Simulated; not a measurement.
Two isomers of CH7ClGeSi: A = `C[SiH](Cl)[GeH3]`, B = `ClC[SiH2][GeH3]`.

Isolated molecules relaxed with PBE0-D4/def2-TZVP; ΔE leaves out vibrations. CCSD(T)/CBS is the MP2 limit (def2-TZVPP, def2-QZVPP) plus CCSD(T) − MP2 in def2-TZVPP, frozen cores. DFT in def2-TZVPP. B3LYP here is the variant with VWN-RPA as its local correlation; programs differ in this. For Ge outer-core shells are correlated without core-valence functions, which leaves a few kJ/mol of doubt a bond. Scalar relativity is left out up to krypton. Each species was taken in one conformer, which may not be the lowest.

Task: Which is lower in electronic energy at CCSD(T)/CBS, and by how much? (Estimate.)

Result: The calculation gave: A, by 41.8 kcal/mol.

Task: Give E(B) − E(A) in kcal/mol with CCSD/def2-TZVPP, r2SCAN-D4, B2PLYP, PBE-D4, ωB97M-V, B3LYP-D4, HF/def2-TZVPP. (An estimate is asked.)

Result: Computed: CCSD/def2-TZVPP 41.5, r2SCAN-D4 42.8, B2PLYP 42.0, PBE-D4 40.6, ωB97M-V 42.0, B3LYP-D4 41.3, HF/def2-TZVPP 42.8. None reverses the order clearly.

Largest T1 diagnostic: 0.011.

From PBE to PBE0 (25 % exact exchange), in def2-TZVPP and without D4, E(B) − E(A) moves by +1.1 kcal/mol.

Wall-clock times of runs on species here (11 atoms): PBE-D4/def2-TZVPP single point (2 runs), 2.3 to 2.9 s each; CCSD(T)/def2-TZVPP single point (2 runs), 2.6 to 3.8 min each. They ran on 4 threads of Arm Neoverse V1 or Arm Neoverse V2. The hosts were shared, so the times are rough. The program was a development build.
